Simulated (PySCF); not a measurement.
## Substituent chemical shifts

Parent skeleton `[CH3:1][N+:2]([CH3:3])([CH3:4])[CH3:5]`; one hydrogen on atom 1 is replaced by X. Hydrogens on one atom are averaged.

Theoretical values (PySCF 2.14): coordinates at the GFN2-xTB level, GIAO PBE0/pcSseg-1 shieldings. Fast rotation and ring inversion assumed for equivalent nuclei, one computed conformer, non-relativistic Hamiltonian, in vacuum.

δ = σ(ref) − σ, references computed at the same level: TMS for ¹³C (186.93 ppm) and ¹H (31.72 ppm); ¹⁵N (267.73 ppm) vs NH3.

Parent (X = H): C1 55.5, N2 64.9, C3/C4/C5 55.5, H(C1) 3.20, H(C3)/H(C4)/H(C5) 3.20 ppm. Effects are Δδ = δ(X) − δ(H), positive for deshielding.

Order these by the shift of H(C1), most shielded first.
A. X = ethynyl
B. X = OCF3
C. X = 2-thienyl
D. X = isopropenyl

Answers

D (+0.38 ppm), A (+0.86 ppm), C (+1.15 ppm), B (+1.79 ppm).

Experimental scales use liquid or dissolved standards, which lie at an offset from isolated NH3 (liquid NH3: subtract about 20 ppm).

Timing: 5 timed runs behind this (PBE0/pcSseg-1 NMR shielding; inputs of 17 to 24 atoms) took 14 to 83 s of wall time each (median 55 s), on one thread of Intel Xeon Platinum 8259CL (where recorded). Some hosts were shared with other jobs.
